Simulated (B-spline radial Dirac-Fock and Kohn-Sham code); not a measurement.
**Form factor and incoherent scattering function of Th⁵⁸⁺**

System: Th⁵⁸⁺, [Ar] 3d10 4s2 4p2.

Model: relativistic Hartree-Fock (Dirac-Fock) wave functions, averaged over the configuration. Program: a radial atomic solver. f₀ is the Fourier transform of the spherical electron density, S the Waller-Hartree incoherent function, and s = sin θ/λ.

```tsv
s (Å⁻¹)	f₀	S
0	32.000	0.000
0.09	31.948	0.056
0.1	31.935	0.069
0.12	31.907	0.099
0.15	31.855	0.155
0.17	31.814	0.198
0.21	31.717	0.301
0.25	31.601	0.424
0.3	31.428	0.604
0.35	31.227	0.813
0.42	30.898	1.148
0.5	30.459	1.585
0.6	29.826	2.198
0.72	28.959	3.004
0.85	27.914	3.930
1.02	26.431	5.166
1.22	24.599	6.593
1.45	22.485	8.145
1.73	20.034	9.886
2.07	17.359	11.810
2.47	14.672	13.840
2.94	12.076	15.937
3.51	9.608	18.131
```

f₀ starts at the number of electrons, 32, and has fallen to half at s ≈ 2.27 Å⁻¹. The sum of ⟨r²⟩ over the electrons is 0.8772 bohr².

Values without a named source are computed, but for edge energies of neutral atoms, which are taken from tables.
